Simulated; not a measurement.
Results at the PBE0-D4/def2-TZVP geometry: HOMO energy (B3LYP/def2-TZVPP) -7.52 eV; zero-point energy (PBE0-D4/def2-TZVP) 134.2 kJ/mol; size of the dipole moment (B3LYP/def2-TZVPP) 2.12 D.

(1) Which molecule gave them?
A. `[F][Al]1[O]C[SiH2]1`
B. `C[SiH]([SiH3])[SbH2]`
C. `B1NCN1`
D. `N=C=CCF`

Results:

(1) A. The others give `N=C=CCF`: -6.59, 173.4, 2.22; `C[SiH]([SiH3])[SbH2]`: -6.69, 221.3, 1.16; `B1NCN1`: -6.75, 192.6, 1.38.

B3LYP here is the variant with VWN-RPA as its local correlation; programs differ in this.

Wall-clock times of runs on species here: PBE0-D4/def2-TZVP vibrational analysis (4 runs), 55 s to 5.2 min each. They ran on 2 to 4 threads of Arm Neoverse V2 or Intel Xeon 6975P-C (where recorded). Some shared hosts; development build.
